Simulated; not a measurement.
A set of 12 reactions (redistribution), with CCSD(T)/CBS values in kJ/mol:

| reaction | ΔE |
| --- | --- |
| `N[SiH](N)[Ga]([F])[Cl]` + `O[SiH3]` → `[F][Ga]([SiH3])[Cl]` + `N[SiH](N)O` | -36.3 |
| `C[B]([GeH3])[SeH]` + `[CH3][Ga]([CH3])[F]` → `[CH3][Ga]([CH3])[SeH]` + `C[B](F)[GeH3]` | -56.8 |
| `B[SiH2]N=C` + `C[O][Sc]([OH])[Cl]` → `B[SiH](C)N=C` + `[OH][Sc]([OH])[Cl]` | -93.1 |
| `F[Si]1(F)CO1` + `C=C(N)[Te]C` → `N[Si]1(F)CO1` + `C=C(F)[Te]C` | 96.7 |
| `[CH3][Al]([NH2])[AlH2]` + `F[SiH2][GeH3]` → `[CH3][Al]([NH2])[SiH2]F` + `[AlH2][GeH3]` | -11.7 |
| `CCB(C)F` + `B[SiH2]C=N` → `BB(C)CC` + `N=C[SiH2]F` | 13.5 |
| `B[SiH]1BS1` + `CBO` → `B1[SiH2]S1` + `BCBO` | -15.7 |
| `[NH2][Al]1[CH2]C[O]1` + `C[O][Cd][Cl]` → `C[O][Al]1[CH2]C[O]1` + `[NH2][Cd][Cl]` | -43.1 |
| `[F][In]([F])[F]` + `C[NH][In]([CH3])[Cl]` → `C[NH][In]([F])[F]` + `[CH3][In]([F])[Cl]` | -26.0 |
| `N[SiH2][GaH2]` + `N=C[SiH2]O` → `N=C[SiH2][SiH2]N` + `[OH][GaH2]` | 29.8 |
| `[CH3][GaH][Se]C` + `C[O][SnH2][SH]` → `C[O][SnH2][Se]C` + `[CH3][GaH][SH]` | -13.5 |
| `B[SiH2]N=C` + `FB[O][GeH3]` → `B[SiH2]OBF` + `C=[N][GeH3]` | -24.2 |

Computed with an electronic-structure code on PBE0-D4/def2-TZVP structures; ΔE is electronic, products minus reactants. CBS: MP2 limit from def2 TZ/QZ plus the TZ coupled-cluster correction, frozen cores. DFT in def2-TZVPP. B3LYP here is the variant with VWN-RPA as its local correlation; programs differ in this. def2 core potentials past Kr. For Cd, Ga, Ge, In, Sc, Se, Sn, Te outer-core shells are correlated without core-valence functions, which leaves a few kJ/mol of doubt a bond. Scalar relativity is left out up to krypton. One conformer a species, not always the lowest.

Give the mean, mean absolute and largest difference (level minus CCSD(T)/CBS, kJ/mol) for: r2SCAN-D4, PBE0-D4, B3LYP-D4, ωB97X-V, ωB97M-V, B2PLYP, PBE, r2SCAN, PBE0, B3LYP, HF/def2-TZVPP, CCSD(T)/def2-TZVPP, MP2/CBS(def2), CCSD/CBS(def2). (Estimate.)

Computed: 
```
             level  mean  mean absolute  largest
         r2SCAN-D4   0.5            2.7      5.3
           PBE0-D4   0.7            3.1      8.0
          B3LYP-D4   0.3            3.7      8.5
           ωB97X-V  -0.2            3.0    -10.2
           ωB97M-V  -1.3            3.2     -9.0
            B2PLYP   0.3            2.4      7.3
               PBE   1.9            5.4     11.9
            r2SCAN   0.5            2.9      5.2
              PBE0   0.8            3.7      9.4
             B3LYP   0.4            4.9     12.8
     HF/def2-TZVPP   0.0            7.0    -22.0
CCSD(T)/def2-TZVPP   0.6            2.2      5.3
     MP2/CBS(def2)  -0.6            3.7     10.4
    CCSD/CBS(def2)  -0.4            1.2      3.9
```

The largest T1 diagnostic in the set is 0.020, for `B[SiH]1BS1` (customary mark 0.02).

CCSD(T)/CBS is a level of theory with its own doubt, and the functionals carry their triple-zeta basis error, so these figures describe this set and don't rank the functionals.

Wall-clock times of runs on species here (4 to 15 atoms): PBE0-D4/def2-TZVPP single point (47 runs), 1 to 17 s each on 2 to 4 threads, plus one NVIDIA H100 GPU for 3 of the runs; wB97X-V/def2-TZVPP single point (47 runs), 2.9 to 30 s each on 2 to 4 threads, plus one NVIDIA H100 GPU for 3 of the runs; wB97M-V/def2-TZVPP single point (47 runs), 3.4 to 36 s each on 2 to 4 threads, plus one NVIDIA H100 GPU for 3 of the runs; PBE0-D4/def2-TZVP vibrational analysis (35 runs), 22 s to 3.7 min each on 2 to 4 threads, plus one NVIDIA H100 GPU for one of the runs. They ran on various AMD EPYC, Arm Neoverse and Intel Xeon processors (where recorded). Some hosts and some GPUs were shared, so the times are rough. The program was a development build.
